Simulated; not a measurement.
Species: Am+. Configuration: [Rn] 5f7 7s1. Calculated with a radial shooting solver on a logarithmic mesh with Libxc functionals: scalar-relativistic Kohn-Sham, PBEsol, spin-polarised, spherical densities, finite nucleus; open shells are filled with parallel spins first (spin-orbit coupling, left out, can overturn this in heavy ions); Fermi nuclear charge, rms radius 5.9048 fm.

Local quantities along the radius. ELF = 1/(1 + alpha^2) is the electron localisation function; alpha = (tau - tau_W)/tau_unif compares the Pauli kinetic energy density with that of the uniform gas (summed over spins). tau is taken from the large components.

r (bohr),ELF,alpha
0.0009955,1.000,0.02054
0.001371,0.999,0.02453
0.001888,0.999,0.03083
0.0026,0.998,0.04140
0.003552,0.996,0.05997
0.004891,0.991,0.09782
0.006736,0.968,0.1825
0.009276,0.868,0.3907
0.01267,0.579,0.8523
0.01745,0.342,1.388
0.02403,0.452,1.102
0.0331,0.705,0.6468
0.04522,0.709,0.6410
0.06227,0.413,1.193
0.08575,0.446,1.115
0.1181,0.702,0.6512
0.1613,0.455,1.093
0.2222,0.416,1.185
0.306,0.716,0.6298
0.4214,0.424,1.165
0.5756,0.437,1.135
0.7927,0.623,0.7781
1.092,0.431,1.150
1.503,0.541,0.9204
2.054,0.473,1.056
2.828,0.201,1.992
3.895,0.282,1.596
5.364,0.523,0.9552
7.328,0.363,1.325
10.09,0.026,6.121

On this mesh the ELF has minima near r = 0.017, 0.073, 0.19, 0.49, 1.1, 3.3 bohr, which separate the shells, and maxima near 0.039 (0.75), 0.12 (0.70), 0.31 (0.72), 0.68 (0.62), 1.8 (0.56), 5.4 (0.52).

Timing: the run behind this needed 0.48 s of wall time on one thread of Arm Neoverse N1. The host was shared with other jobs.
